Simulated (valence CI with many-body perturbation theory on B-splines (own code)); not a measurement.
Values are calculated unless marked as measured or tabulated.
A CI+MBPT run for Cn¹⁰⁵⁺

Level of theory: valence CI with perturbative core correlation (CI+MBPT): five valence electrons over a frozen Dirac-Fock core [He], radial functions for each j: 11 s, 11 p, 10 d, 8 f, 5 g, 2 h, with the one-electron correlation potential Σ1 (screened to all orders), the two-electron term Σ2, the three-electron term Σ3, Breit, model QED; selected single and double excitations, second order for the rest, scaled by the run's own slope (own B-spline code, finite nucleus).

Command, and the settings that its task file holds:

```sh
python run_cv.py task.json out
```

```
atom Cn  Z=112  mass_number=285  rms_radius_fm=6.0716
core [He]
valence 2s2 2p3
avg = 1
basis = M
breit = 1
cap = 32000
capref = 2000
cscale = 1
de = 0.0
dress = 0
eps = 2e-08
extrap = 1
h = 0.27
hh = 1
l2 = 3
lcore = 6
maxit = 60
n2 = 5
natural = 1
nlev = 150
nno = [5, 5, 5, 4, 2, 1]
nroot = 36
nsp = [6, 6, 5, 4, 3, 1]
pt2 = 1
qed = 1
rpa = 1
s1 = 1
s2 = 1
s3 = 1
screen = 1
tol = 2e-05
whole = 1
```

It took 44 s on 1 thread of AMD EPYC 9R45 96-Core Processor (Zen 5), on a shared host.

Log. The first blocks belong to the next ion, which gives the ionisation energy. Fields: 2J, parity (1 odd), roots, reference size, generating configurations, candidates as configurations/state functions, variational space P, stored matrix elements, Davidson steps; e2 is the range of second-order energies in hartree. The first line gives the box (bohr), its intervals, the orbitals and the steps of their self-consistent field. Window is the range of levels sought, series limit the energy at which the first omitted orbital would enter, core excitation an estimate of the first excitation out of the core, left out the lowest levels not solved, and shifts from estimates the range by which levels moved from their first estimate, all in cm⁻¹.

```
rmax 1.4 intervals 54 orbitals 83 references ['2s2 2p3', '2s 2p4', '2p5'] scf 2 t 0.3
2J=0 par=0 roots 2 ref 24 generators 3 cand 5654/7807 P 2295/3199 nnz 1.4e+06 it 4
2J=0 par=0 roots 2 ref 24 generators 3 cand 3381/4632 P 3267/4685 nnz 2.8e+06 it 4
   second order: generators 3 cand 2409/3146 e2 -0.00001 -0.00000
reference levels 1236, estimated 658, window 301295007 1/cm; series limit 301295007, core excitation 1249425340
2J=3 par=1 roots 20 ref 159 generators 15 cand 63187/412052 P 2058/7266 nnz 5e+06 it 7
2J=3 par=1 roots 20 ref 159 generators 15 cand 62617/409980 P 6859/31996 nnz 4.8e+07 it 7
   second order: generators 23 cand 77219/582127 e2 -0.02284 -0.00553
2J=5 par=1 roots 14 ref 151 generators 11 cand 62742/515350 P 1951/7255 nnz 5.9e+06 it 5
2J=5 par=1 roots 14 ref 151 generators 11 cand 62184/513280 P 6391/32000 nnz 5e+07 it 5
   second order: generators 19 cand 78916/799060 e2 -0.02073 -0.01308
2J=1 par=1 roots 15 ref 101 generators 13 cand 50234/210581 P 2518/6601 nnz 3.3e+06 it 5
2J=1 par=1 roots 15 ref 101 generators 13 cand 49499/208699 P 9698/32000 nnz 4.1e+07 it 5
   second order: generators 22 cand 61573/270596 e2 -0.01150 -0.00271
2J=5 par=0 roots 16 ref 149 generators 13 cand 65708/523937 P 2051/7256 nnz 5.9e+06 it 5
2J=5 par=0 roots 16 ref 149 generators 13 cand 65083/521869 P 6727/31998 nnz 5e+07 it 9
   second order: generators 21 cand 81362/807161 e2 -0.02173 -0.01031
2J=1 par=0 roots 16 ref 97 generators 14 cand 50205/210668 P 2573/6601 nnz 3.6e+06 it 5
2J=1 par=0 roots 16 ref 97 generators 14 cand 49485/208784 P 9877/31998 nnz 4.1e+07 it 7
   second order: generators 22 cand 60164/260302 e2 -0.01182 -0.00250
2J=3 par=0 roots 19 ref 149 generators 13 cand 63070/412002 P 2005/7252 nnz 5.7e+06 it 5
2J=3 par=0 roots 19 ref 149 generators 14 cand 67413/440288 P 6773/31993 nnz 4.9e+07 it 8
   second order: generators 21 cand 78455/596977 e2 -0.02227 -0.00944
2J=7 par=1 roots 9 ref 113 generators 9 cand 57527/533802 P 1795/6525 nnz 4.3e+06 it 5
2J=7 par=1 roots 9 ref 113 generators 9 cand 56988/531939 P 6037/31998 nnz 5e+07 it 5
   second order: generators 16 cand 72816/891262 e2 -0.01547 -0.00761
2J=7 par=0 roots 8 ref 105 generators 7 cand 44763/438792 P 1712/6397 nnz 4.3e+06 it 5
2J=7 par=0 roots 8 ref 105 generators 8 cand 49890/526736 P 5795/31977 nnz 5.4e+07 it 5
   second order: generators 13 cand 64622/780788 e2 -0.01302 -0.00666
2J=9 par=0 roots 5 ref 65 generators 5 cand 31188/297660 P 1768/6397 nnz 3.2e+06 it 5
2J=9 par=0 roots 5 ref 65 generators 5 cand 30168/293915 P 5415/31986 nnz 5.9e+07 it 5
   second order: generators 8 cand 38579/494913 e2 -0.00542 -0.00220
2J=9 par=1 roots 3 ref 65 generators 3 cand 23194/237333 P 1609/6381 nnz 3.6e+06 it 5
2J=9 par=1 roots 3 ref 65 generators 3 cand 22319/233516 P 4837/31995 nnz 7.5e+07 it 5
   second order: generators 6 cand 32826/425868 e2 -0.00239 -0.00080
2J=11 par=1 roots 2 ref 33 generators 2 cand 14688/143584 P 1553/6399 nnz 3.6e+06 it 5
2J=11 par=1 roots 2 ref 33 generators 2 cand 13933/139713 P 4413/31991 nnz 1e+08 it 5
   second order: generators 3 cand 16548/198430 e2 -0.00037 -0.00012
left out: unestimated 328439024, estimated 324850990, shifts from estimates -37731 to 461
operators 0.1
```

The Davidson iterations converged.

The last digits are not significant, and no measured levels were compared; by estimate large intervals hold to a few tenths of a per cent, small ones and those within an open d or f shell to about a per cent. Among the levels kept, up to 5000 cm⁻¹ of a level comes from second order outside the variational space, and about a tenth of that is noise between levels of different J, which matters for small intervals. The start configuration was taken from a lighter ion of the sequence.

```
Valence energy                            : -9395.674 hartree
Ionisation energy                         : 40608 eV
Reference configurations for the orbitals : 2s2 2p3, 2s 2p4, 2p5
Radial orbitals                           : 83
Box radius                                : 1.409 bohr
Largest variational space                 : 32000
Lowest levels                             : (2s^2 2p1/2^2 2p3/2) J=3/2 0.0, (2s^2 2p1/2 2p3/2^2) J=3/2 818.2, (2s^2 2p1/2 2p3/2^2) J=5/2 819.0, (2s^2 2p1/2 2p3/2^2) J=1/2 827.5, (2s 2p1/2^2 2p3/2^2) J=5/2 863.6, (2s 2p1/2^2 2p3/2^2) J=1/2 878.5, (2s 2p1/2^2 2p3/2^2) J=3/2 878.8, (2s^2 2p1/2^2 3s) J=1/2 1396.4, (2s^2 2p1/2^2 3p1/2) J=1/2 1410.3, (2s^2 2p3/2^3) J=3/2 1651.5, (2s^2 2p1/2^2 3p3/2) J=3/2 1652.3, (2s^2 2p1/2^2 3d3/2) J=3/2 1662.9, (2s 2p1/2 2p3/2^3) J=3/2 [a] 1688.3, (2s 2p1/2 2p3/2^3) J=5/2 1690.8 Ry
```

Levels are named by their leading jj configuration (3d3/2^4 stands for four electrons in 3d with j = 3/2), which in mixed levels can hold well under half, so a name can repeat and another be missing. Letters in brackets count levels of one name in rising energy.
